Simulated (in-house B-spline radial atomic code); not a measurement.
Successive ionisation energies of rutherfordium; each step leads to the configuration of the next row (after the last: [Kr] 4d10 4f14 5s1). Dirac energy differences include first-order Breit, QED and recoil terms. NIST's values go from ground level to ground level; the uncertainty of those that are theory runs from under 0.1 % in few-electron ions to several per cent in heavy many-electron ones. Computed with a B-spline radial code for spherical atoms: Dirac-Hartree-Fock, jj configuration that fills j = l - 1/2 first, finite nuclei.

For ions that NIST doesn't list, the configuration is carried over from the isoelectronic series.

A number in brackets counts the electrons of a j subshell.

```json
{"ion": "Rf23+", "configuration": "[Xe] 4f14 5d10 5f5/2(1) 6s2", "ionisation energy (eV)": "538.2", "tabulated value (eV)": "-", "computed minus tabulated (eV)": "-", "highest orbital": "5f5/2", "largest mean radius (bohr)": "0.93531"}
{"ion": "Rf24+", "configuration": "[Xe] 4f14 5d10 5f5/2(1) 6s1", "ionisation energy (eV)": "563.7", "tabulated value (eV)": "-", "computed minus tabulated (eV)": "-", "highest orbital": "5f5/2", "largest mean radius (bohr)": "0.92781"}
{"ion": "Rf25+", "configuration": "[Xe] 4f14 5d10 5f5/2(1)", "ionisation energy (eV)": "590.6", "tabulated value (eV)": "-", "computed minus tabulated (eV)": "-", "highest orbital": "5f5/2", "largest mean radius (bohr)": "0.69372"}
{"ion": "Rf26+", "configuration": "[Xe] 4f14 5d10", "ionisation energy (eV)": "790.9", "tabulated value (eV)": "791", "computed minus tabulated (eV)": "-0.1", "highest orbital": "5d5/2", "largest mean radius (bohr)": "0.63558"}
{"ion": "Rf27+", "configuration": "[Xe] 4f14 5d3/2(4) 5d5/2(5)", "ionisation energy (eV)": "826.2", "tabulated value (eV)": "825", "computed minus tabulated (eV)": "1.2", "highest orbital": "5d5/2", "largest mean radius (bohr)": "0.63051"}
{"ion": "Rf28+", "configuration": "[Xe] 4f14 5d3/2(4) 5d5/2(4)", "ionisation energy (eV)": "?", "tabulated value (eV)": "?", "computed minus tabulated (eV)": "?", "highest orbital": "?", "largest mean radius (bohr)": "?"}
{"ion": "Rf29+", "configuration": "[Xe] 4f14 5d3/2(4) 5d5/2(3)", "ionisation energy (eV)": "898.1", "tabulated value (eV)": "899", "computed minus tabulated (eV)": "-0.9", "highest orbital": "5d5/2", "largest mean radius (bohr)": "0.62143"}
{"ion": "Rf30+", "configuration": "[Xe] 4f14 5d3/2(4) 5d5/2(2)", "ionisation energy (eV)": "934.6", "tabulated value (eV)": "936", "computed minus tabulated (eV)": "-1.4", "highest orbital": "5d5/2", "largest mean radius (bohr)": "0.61702"}
{"ion": "Rf31+", "configuration": "[Xe] 4f14 5d3/2(4) 5d5/2(1)", "ionisation energy (eV)": "971.5", "tabulated value (eV)": "972", "computed minus tabulated (eV)": "-0.5", "highest orbital": "5d5/2", "largest mean radius (bohr)": "0.61269"}
{"ion": "Rf32+", "configuration": "[Xe] 4f14 5d3/2(4)", "ionisation energy (eV)": "1035.5", "tabulated value (eV)": "1036", "computed minus tabulated (eV)": "-0.5", "highest orbital": "5d3/2", "largest mean radius (bohr)": "0.59209"}
{"ion": "Rf33+", "configuration": "[Xe] 4f14 5d3/2(3)", "ionisation energy (eV)": "1073.9", "tabulated value (eV)": "1073", "computed minus tabulated (eV)": "0.9", "highest orbital": "5d3/2", "largest mean radius (bohr)": "0.58769"}
{"ion": "Rf34+", "configuration": "[Xe] 4f14 5d3/2(2)", "ionisation energy (eV)": "1112.7", "tabulated value (eV)": "1114", "computed minus tabulated (eV)": "-1.3", "highest orbital": "5d3/2", "largest mean radius (bohr)": "0.58376"}
{"ion": "Rf35+", "configuration": "[Xe] 4f14 5d3/2(1)", "ionisation energy (eV)": "?", "tabulated value (eV)": "?", "computed minus tabulated (eV)": "?", "highest orbital": "?", "largest mean radius (bohr)": "?"}
{"ion": "Rf36+", "configuration": "[Xe] 4f14", "ionisation energy (eV)": "1332.7", "tabulated value (eV)": "-", "computed minus tabulated (eV)": "-", "highest orbital": "5p3/2", "largest mean radius (bohr)": "0.5608"}
{"ion": "Rf37+", "configuration": "[Kr] 4d10 4f14 5s2 5p1/2(2) 5p3/2(3)", "ionisation energy (eV)": "1373.6", "tabulated value (eV)": "-", "computed minus tabulated (eV)": "-", "highest orbital": "5p3/2", "largest mean radius (bohr)": "0.55752"}
{"ion": "Rf38+", "configuration": "[Kr] 4d10 4f14 5s2 5p1/2(2) 5p3/2(2)", "ionisation energy (eV)": "1414.8", "tabulated value (eV)": "-", "computed minus tabulated (eV)": "-", "highest orbital": "5p3/2", "largest mean radius (bohr)": "0.55462"}
{"ion": "Rf39+", "configuration": "[Kr] 4d10 4f14 5s2 5p1/2(2) 5p3/2(1)", "ionisation energy (eV)": "1456.3", "tabulated value (eV)": "-", "computed minus tabulated (eV)": "-", "highest orbital": "5p3/2", "largest mean radius (bohr)": "0.55176"}
{"ion": "Rf40+", "configuration": "[Kr] 4d10 4f14 5s2 5p1/2(2)", "ionisation energy (eV)": "1659.8", "tabulated value (eV)": "-", "computed minus tabulated (eV)": "-", "highest orbital": "5p1/2", "largest mean radius (bohr)": "0.49471"}
{"ion": "Rf41+", "configuration": "[Kr] 4d10 4f14 5s2 5p1/2(1)", "ionisation energy (eV)": "?", "tabulated value (eV)": "-", "computed minus tabulated (eV)": "-", "highest orbital": "?", "largest mean radius (bohr)": "?"}
{"ion": "Rf42+", "configuration": "[Kr] 4d10 4f14 5s2", "ionisation energy (eV)": "1840.1", "tabulated value (eV)": "-", "computed minus tabulated (eV)": "-", "highest orbital": "5s1/2", "largest mean radius (bohr)": "0.48477"}
```

(1) Fill in the row of Rf28+.

(2) Fill in the row of Rf35+.

(3) Fill in the row of Rf41+.

Answers

(1) ionisation energy (eV): 862.0; tabulated value (eV): 860; computed minus tabulated (eV): 2.0; highest orbital: 5d5/2; largest mean radius (bohr): 0.62592.

(2) ionisation energy (eV): 1151.8; tabulated value (eV): 1151; computed minus tabulated (eV): 0.8; highest orbital: 5d3/2; largest mean radius (bohr): 0.5799.

(3) ionisation energy (eV): 1707.9; highest orbital: 5p1/2; largest mean radius (bohr): 0.49193.

Timing: 21 timed runs behind this took 0.61 to 1.6 s of wall time each (median 1 s), on one thread (processor not recorded).
